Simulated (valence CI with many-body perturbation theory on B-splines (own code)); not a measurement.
**Cf²⁵⁺: input, log and results**

Computed by valence CI with perturbative core correlation (CI+MBPT): five valence electrons over a frozen Dirac-Fock core [Xe] 4f14, radial functions for each j: 5 s, 5 p, 3 d, 3 f, with the one-electron correlation potential Σ1 (screened to all orders), the two-electron term Σ2, the three-electron term Σ3, Breit, model QED; selected single and double excitations, second order for the rest, scaled by the run's own slope (own B-spline code, finite nucleus).

Command, and the settings that its task file holds:

```sh
python run_cv.py task.json out
```

```
atom Cf  Z=98  mass_number=251  rms_radius_fm=5.8435
core [Xe] 4f14
valence 5d5
avg = 1
basis = S
breit = 1
cap = 10000
capref = 1200
cscale = 1
de = 0.0
dress = 0
eps = 2e-08
extrap = 1
h = 0.27
hh = 1
l2 = 3
lcore = 6
maxit = 60
n2 = 5
natural = 0
nlev = 20
nno = [2, 2, 1, 1, 0]
nroot = 26
nsp = [3, 3, 2, 2, 0]
pt2 = 1
qed = 1
rpa = 1
s1 = 1
s2 = 1
s3 = 1
screen = 1
tol = 2e-05
whole = 1
```

It took 52 s on 1 thread of Arm Neoverse V1, on a shared host.

Log. The first blocks belong to the next ion, which gives the ionisation energy. Fields: 2J, parity (1 odd), roots, reference size, generating configurations, candidates as configurations/state functions, variational space P, stored matrix elements, Davidson steps; e2 is the range of second-order energies in hartree. The first line gives the box (bohr), its intervals, the orbitals and the steps of their self-consistent field. Window is the range of levels sought, series limit the energy at which the first omitted orbital would enter, core excitation an estimate of the first excitation out of the core, left out the lowest levels not solved, and shifts from estimates the range by which levels moved from their first estimate, all in cm⁻¹.

```
rmax 7.2 intervals 60 orbitals 27 references ['5d5', '5d4 6s', '5d4 5f', '5d4 6p'] scf 5 t 1.6
2J=0 par=0 roots 2 ref 7 generators 4 cand 540/910 P 317/520 nnz 0 it 0
2J=0 par=0 roots 2 ref 7 generators 11 cand 1811/3737 P 486/851 nnz 0 it 0
   second order: generators 14 cand 2244/4744 e2 -0.00000 -0.00000
reference levels 446, estimated 32, window 281582 1/cm; series limit 3349753, core excitation 927815
2J=5 par=0 roots 7 ref 24 generators 11 cand 2397/56315 P 316/3513 nnz 2.8e+06 it 4
2J=5 par=0 roots 7 ref 24 generators 14 cand 2300/55317 P 649/7506 nnz 9.9e+06 it 7
   second order: generators 20 cand 3446/92632 e2 -0.00005 -0.00002
2J=7 par=0 roots 5 ref 20 generators 7 cand 2386/60146 P 276/3524 nnz 3.1e+06 it 4
2J=7 par=0 roots 5 ref 20 generators 10 cand 2306/59142 P 581/7210 nnz 1e+07 it 5
   second order: generators 14 cand 3475/100646 e2 -0.00004 -0.00002
2J=3 par=0 roots 5 ref 19 generators 9 cand 2357/43389 P 378/3503 nnz 2.8e+06 it 5
2J=3 par=0 roots 5 ref 19 generators 9 cand 2246/42403 P 669/6520 nnz 7.1e+06 it 7
   second order: generators 17 cand 3442/72761 e2 -0.00004 -0.00002
2J=11 par=0 roots 3 ref 7 generators 8 cand 2230/46134 P 366/3491 nnz 3e+06 it 4
2J=11 par=0 roots 3 ref 7 generators 11 cand 2118/45140 P 498/4553 nnz 4.4e+06 it 4
   second order: generators 14 cand 3072/78729 e2 -0.00003 -0.00003
2J=9 par=0 roots 4 ref 14 generators 7 cand 2336/55965 P 307/3504 nnz 3e+06 it 5
2J=9 par=0 roots 4 ref 14 generators 10 cand 2243/54971 P 558/6274 nnz 7.6e+06 it 5
   second order: generators 13 cand 3087/91685 e2 -0.00004 -0.00002
2J=1 par=0 roots 3 ref 13 generators 7 cand 2278/23395 P 440/2539 nnz 1.4e+06 it 4
2J=1 par=0 roots 3 ref 13 generators 10 cand 2152/22670 P 658/4058 nnz 2.6e+06 it 5
   second order: generators 15 cand 2905/31450 e2 -0.00002 -0.00002
2J=13 par=0 roots 1 ref 3 generators 2 cand 1270/24495 P 246/1868 nnz 0 it 4
2J=13 par=0 roots 1 ref 3 generators 5 cand 1983/34038 P 359/2703 nnz 1.7e+06 it 4
   second order: generators 7 cand 1975/33660 e2 -0.00002 -0.00002
left out: unestimated 413148, estimated 371029, shifts from estimates -49 to 48
operators 4.9
```

The Davidson iterations converged. The settings are bad on purpose, so the numbers may not be properties of the ion.

No measured levels were compared; by estimate terms of the open shell hold to 2 to 4 % of their energy, and close levels can change places. Only levels of the ground parity were solved; by the run's estimate the other parity begins above the list, which can be wrong where configurations are misplaced.

```yaml
Valence_energy: -142.7745 hartree
Ionisation_energy: "695.37 eV (NIST: 695 ± 4 eV (theoretical))"
Reference_configurations_for_the_orbitals: 5d5, 5d4 6s, 5d4 5f, 5d4 6p
Radial_orbitals: 27
Box_radius: 7.248 bohr
Largest_variational_space: 7506
Lowest_levels: (5d3/2^4 5d5/2) J=5/2 0.0, (5d3/2^3 5d5/2^2) J=5/2 [a] 100900, (5d3/2^3 5d5/2^2) J=7/2 [a] 125830, (5d3/2^3 5d5/2^2) J=3/2 [a] 128580, (5d3/2^3 5d5/2^2) J=11/2 131770, (5d3/2^3 5d5/2^2) J=9/2 140110, (5d3/2^3 5d5/2^2) J=5/2 [b] 146330, (5d3/2^3 5d5/2^2) J=1/2 152160, (5d3/2^3 5d5/2^2) J=7/2 [b] 155680, (5d3/2^3 5d5/2^2) J=3/2 [b] 187950, (5d3/2^2 5d5/2^3) J=5/2 [a] 225530, (5d3/2^2 5d5/2^3) J=7/2 [a] 242960, (5d3/2^2 5d5/2^3) J=11/2 247000, (5d3/2^2 5d5/2^3) J=9/2 [a] 249790 cm⁻¹
```

Levels are named by their leading jj configuration (3d3/2^4 stands for four electrons in 3d with j = 3/2), which in mixed levels can hold well under half, so a name can repeat and another be missing. Letters in brackets count levels of one name in rising energy.
